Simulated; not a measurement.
The seaborgium ion Sg5+, configuration [Rn] 5f14 6d(3/2: 1, 5/2: 0). Method: Dirac Kohn-Sham, PBE, spin-unpolarised, spherical densities, finite nucleus; Fermi nuclear charge, rms radius 5.97 fm (estimated from 0.836 A^(1/3) + 0.57 fm); computed with a radial shooting solver on a logarithmic mesh with Libxc functionals.

Spin-orbit splittings of the eigenvalues, e(l+1/2) - e(l-1/2), with zeta = 2 splitting/(2l+1) and mean radii in bohr:

shell	occ.	splitting (eV)	zeta (eV)	<r> j=l-1/2	<r> j=l+1/2
2p	6	7971	5314	0.03523	0.04757
3p	6	1903	1268	0.1093	0.1313
3d	10	346.9	138.7	0.1122	0.1184
4p	6	529.8	353.2	0.2488	0.2898
4d	10	90.31	36.12	0.2820	0.2933
4f	14	25.91	7.404	0.2738	0.2791
5p	6	144.4	96.24	0.5181	0.6018
5d	10	20.98	8.392	0.6469	0.6739
5f	14	3.739	1.068	0.8451	0.8670
6p	6	26.22	17.48	1.167	1.393
6d	1	2.356	0.9425	1.770	1.848

The calculation behind this took 0.45 s on one thread (processor not recorded).
